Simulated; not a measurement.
Ga(AsMe3)H3 (C3H12AsGa) was relaxed with r2SCAN-D4 (def2-SVP) in these states: charge +1 doublet, neutral singlet. The geometries follow in no particular order.

A:

| atom | x (Å) | y (Å) | z (Å) |
| --- | --- | --- | --- |
| Ga1 | -1.843 | -0.493 | 1.851 |
| As2 | 0.029 | 0.019 | -0.038 |
| C3 | -0.716 | 0.467 | -1.756 |
| C4 | 1.242 | 1.421 | 0.481 |
| C5 | 1.093 | -1.596 | -0.286 |
| H6 | 0.104 | 0.521 | -2.489 |
| H7 | -1.227 | 1.438 | -1.693 |
| H8 | -1.433 | -0.310 | -2.060 |
| H9 | 0.704 | 2.379 | 0.513 |
| H10 | 1.660 | 1.198 | 1.472 |
| H11 | 2.054 | 1.473 | -0.261 |
| H12 | 1.581 | -1.866 | 0.661 |
| H13 | 0.445 | -2.415 | -0.627 |
| H14 | 1.852 | -1.367 | -1.053 |
| H15 | -2.881 | -1.380 | 1.139 |
| H16 | -1.595 | 0.925 | 0.967 |
| H17 | -1.067 | -0.415 | 3.177 |

B:

```
atom    x (Å)    y (Å)    z (Å)
 Ga1   2.3882  -0.4465  -0.8875
 As2   0.0492  -0.0084  -0.0144
  C3  -0.4050  -0.8094   1.7002
  C4  -0.4319   1.8546   0.2775
  C5  -1.4138  -0.6243  -1.1403
  H6  -1.4380  -0.5641   1.9891
  H7   0.2917  -0.4372   2.4651
  H8  -0.2907  -1.9006   1.6267
  H9   0.2624   2.2933   1.0087
 H10  -0.3311   2.4027  -0.6704
 H11  -1.4641   1.9424   0.6482
 H12  -1.3394  -0.1356  -2.1225
 H13  -1.3219  -1.7105  -1.2842
 H14  -2.3879  -0.3921  -0.6842
 H15   2.3180  -2.0188  -0.9896
 H16   3.2096   0.1754   0.3065
 H17   2.3047   0.3792  -2.2290
```

Judge from the bond lengths which geometry belongs to which state (an estimate).

A is the charge +1 doublet (Ga1–As2 2.708 Å, Ga1–H16 1.689 Å, Ga1–H17 1.539 Å); B is the neutral singlet (Ga1–As2 2.535 Å, Ga1–H16 1.577 Å, Ga1–H17 1.577 Å).

Of two timed runs behind this (r2SCAN-D4/def2-SVP relaxation; inputs of 17 atoms), the shorter took 31 s of wall time and the longer 2.3 min, on 2 threads of AMD EPYC 7R13. Launch command: `dft run in.yaml --threads 2 --pin off --events-out ev --progress --plain --max-ram 32768MiB --backend cpu`. The hosts were shared, and the program was a development build.
